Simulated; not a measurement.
A set of 12 reactions (group exchange), with CCSD(T)/CBS values in kJ/mol:

| reaction | ΔE |
| --- | --- |
| `N=C([SiH3])CN` + `Cl[SiH2]Br` → `[SiH3][SiH](Cl)Br` + `N=CCN` | -18.0 |
| `O[SiH](F)CF` + `[AlH2][SH]` → `O[SiH](F)[AlH2]` + `FCS` | 167.9 |
| `[OH][GeH]([Cl])[GeH3]` + `CC=S` → `[CH3][GeH]([OH])[Cl]` + `S=[CH][GeH3]` | 21.4 |
| `N=C([SiH3])CN` + `[F][Sn]([SiH3])([Cl])[Cl]` → `[SiH3][Sn]([SiH3])([Cl])[Cl]` + `N=C(F)CN` | 35.6 |
| `C=N[SiH](O)[SiH3]` + CH₄ → `C=N[SiH](C)[SiH3]` + H₂O | 101.0 |
| `C[S][Zr]([OH])([S]C)[S]C` + `CSC(C)S` → `C[S][Zr]([S]C)([S]C)[S]C` + `CC(O)S` | 86.7 |
| `CNC(=O)[SiH3]` + `[CH3][Sn]([CH3])([F])[F]` → `[CH3][Sn]([F])([F])[SiH3]` + `CNC(C)=O` | -28.0 |
| `C[C](=S)[ZnH]` + CH₃NH₂ → `[CH3][ZnH]` + `CC(N)=S` | -87.8 |
| `C[O][Sn]([NH2])([O]C)[O]C` + `COC` → `C[O][Sn]([O]C)([O]C)[O]C` + CH₃NH₂ | -12.8 |
| `SB[CH2][GaH2]` + `C=CNC` → `C=C[NH][GaH2]` + `CCBS` | -63.6 |
| `S[SiH2][GaH][I]` + `CCCCF` → `F[CH2][GaH][I]` + `CCC[SiH2]S` | 28.9 |
| `N[SiH]([SiH3])[InH2]` + `O/C=C(/S)Cl` → `O/C=[C](\S)[InH2]` + `N[SiH]([SiH3])Cl` | -162.3 |

Calculated with an electronic-structure code (gas phase, PBE0-D4/def2-TZVP geometries, no zero-point term in ΔE). CCSD(T)/CBS is the MP2 limit (def2-TZVPP, def2-QZVPP) plus CCSD(T) − MP2 in def2-TZVPP, frozen cores. This one scheme is used for every species. Double bonds are as drawn, so ΔE can hold a change between cis and trans. DFT in def2-TZVPP. B3LYP here is the variant with VWN-RPA as its local correlation; programs differ in this. Elements past krypton have def2 core potentials. For Br, Ga, Ge, I, In, Sn, Zr outer-core shells are correlated without core-valence functions, which leaves a few kJ/mol of doubt a bond. Scalar relativity is left out up to krypton. Each species was taken in one conformer, which may not be the lowest. Close contacts that the SMILES don't draw, and that count in the energies: H···Zr 2.51 Å in `C[S][Zr]([OH])([S]C)[S]C`; Ga···S 2.64 Å in `SB[CH2][GaH2]`.

**Question.** Give the mean, mean absolute and largest difference (level minus CCSD(T)/CBS, kJ/mol) for: r2SCAN-D4, ωB97X-V, B2PLYP, r2SCAN, B3LYP, HF/def2-TZVPP, MP2/def2-TZVPP, SCS-MP2/def2-TZVPP, CCSD/def2-TZVPP, CCSD(T)/def2-TZVPP, MP2/def2-QZVPP, SCS-MP2/def2-QZVPP, HF/CBS(def2), CCSD/CBS(def2). (Best estimate.)

**Answer.** Computed: 
```csv
level,mean,mean absolute,largest
r2SCAN-D4,-1.3,7.6,-17.1
ωB97X-V,-1.6,5.5,-11.5
B2PLYP,-0.8,4.6,10.0
r2SCAN,-1.1,7.6,-17.1
B3LYP,-1.3,8.2,13.1
HF/def2-TZVPP,-3.2,9.1,-31.5
MP2/def2-TZVPP,-0.5,4.8,-9.7
SCS-MP2/def2-TZVPP,-0.2,4.1,6.6
CCSD/def2-TZVPP,-1.0,2.7,-9.2
CCSD(T)/def2-TZVPP,-0.6,1.9,-7.9
MP2/def2-QZVPP,0.0,4.4,-9.9
SCS-MP2/def2-QZVPP,0.2,4.3,-6.9
HF/CBS(def2),-2.8,8.7,-32.9
CCSD/CBS(def2),-0.4,1.7,-5.5
```

The largest T1 diagnostic in the set is 0.019, for `C[C](=S)[ZnH]` (customary mark 0.02).

CCSD(T)/CBS is a level of theory with its own doubt, and the functionals carry their triple-zeta basis error, so these figures describe this set and don't rank the functionals.

Wall-clock times of runs on species here (3 to 21 atoms): PBE0-D4/def2-TZVPP single point (46 runs), 0.2 to 12 s each on 2 to 4 threads, plus one NVIDIA H100 GPU for 5 of the runs; r2SCAN-D4/def2-TZVPP single point (46 runs), 0.45 to 12 s each on 2 to 4 threads, plus one NVIDIA H100 GPU for 5 of the runs; CCSD(T)/def2-QZVPP single point (4 runs), 1.4 to 59 s each on 2 threads, plus one NVIDIA H100 GPU for one of the runs; MP2/def2-QZVPP single point (40 runs), 3.4 to 60 s each on 2 to 4 threads, plus one NVIDIA H100 GPU for 6 of the runs; CCSD(T)/def2-TZVPP single point (44 runs), 0.3 s to 22 min each on 2 to 4 threads, plus one NVIDIA H100 GPU for 7 of the runs; PBE0-D4/def2-TZVP vibrational analysis (37 runs), 0.8 s to 5.4 min each on 2 to 4 threads. They ran on various AMD EPYC, Arm Neoverse and Intel Xeon processors (where recorded). Some hosts and some GPUs were shared, so the times are rough. The program was a development build.
